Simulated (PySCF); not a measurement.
**How methods differ on the ionisation energy of Ra**

Ra [Rn] 7s2 (1S) → Ra⁺ [Rn] 7s1 (2S), as a difference of total energies. Calculation: PySCF 2.14, in aug-cc-pVTZ-X2C (10s9p7d4f, 100 functions); scalar relativity by spin-free X2C-1e. Correlated levels: valence: [Rn] frozen. The calculations carry no spin-orbit coupling.

| method | ionisation energy (eV) |
| --- | --- |
| UHF | 4.329 |
| MP2 (valence) | 4.753 |
| SCS-MP2 (valence) | 4.838 |
| CCSD (valence) | 4.904 |

How much does correlation contribute at MP2 (valence)?

4.753 − (4.329) = 0.424 eV, measured against UHF.

Errors of the correlated levels include the incompleteness of this basis and the frozen core.

With two correlated electrons CCSD is exact in that space.

For comparison: 5.278 eV (measured; NIST Atomic Spectra Database, ionization energies).
